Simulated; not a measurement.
Start from `C=NC(=C)C` and change one atom or group to get `C=C(C)BC`.

PBE0-D4/def2-TZVP geometries, multiplicity 1. Each molecule was computed in one conformer, which needn't be the lowest.

```csv
property,`C=NC(=C)C`
HOMO energy (PBE/def2-TZVPP) / eV,-5.60
HOMO energy (PBE0/def2-TZVPP) / eV,-6.76
LUMO energy (PBE0/def2-TZVPP) / eV,-0.81
LUMO energy (PBE/def2-TZVPP) / eV,-1.89
LUMO energy (ωB97M-V/def2-TZVPP) / eV,1.36
HOMO–LUMO gap (B3LYP/def2-TZVPP) / eV,5.49
```

(1) What does the change do to each property? (Best estimate.)

Results:

(1) The calculation gave: 
```csv
property,`C=C(C)BC`,shift
HOMO energy (PBE/def2-TZVPP) / eV,-6.67,-1.07
HOMO energy (PBE0/def2-TZVPP) / eV,-7.72,-0.96
LUMO energy (PBE0/def2-TZVPP) / eV,-1.48,-0.67
LUMO energy (PBE/def2-TZVPP) / eV,-2.46,-0.57
LUMO energy (ωB97M-V/def2-TZVPP) / eV,0.54,-0.82
HOMO–LUMO gap (B3LYP/def2-TZVPP) / eV,5.82,0.33
```

With PBE0 the HOMO falls by 0.96 eV and the LUMO falls by 0.67 eV, so the gap widens by about 0.29 eV. PBE moves the HOMO by -1.07 eV and ωB97M-V by -0.93 eV.

B3LYP here is the variant with VWN-RPA as its local correlation; programs differ in this.

Positive LUMOs are unbound, so they and the gaps depend on the basis.

Wall times of runs on species here (12 to 14 atoms): PBE0-D4/def2-TZVPP single point (2 runs), 1.9 to 2.5 s each; wB97M-V/def2-TZVPP single point (2 runs), 7.5 to 11 s each; PBE0-D4/def2-TZVP relaxation (2 runs), 16 to 55 s each. They ran on 4 threads of Arm Neoverse V2. The hosts were shared, and the program was a development build.
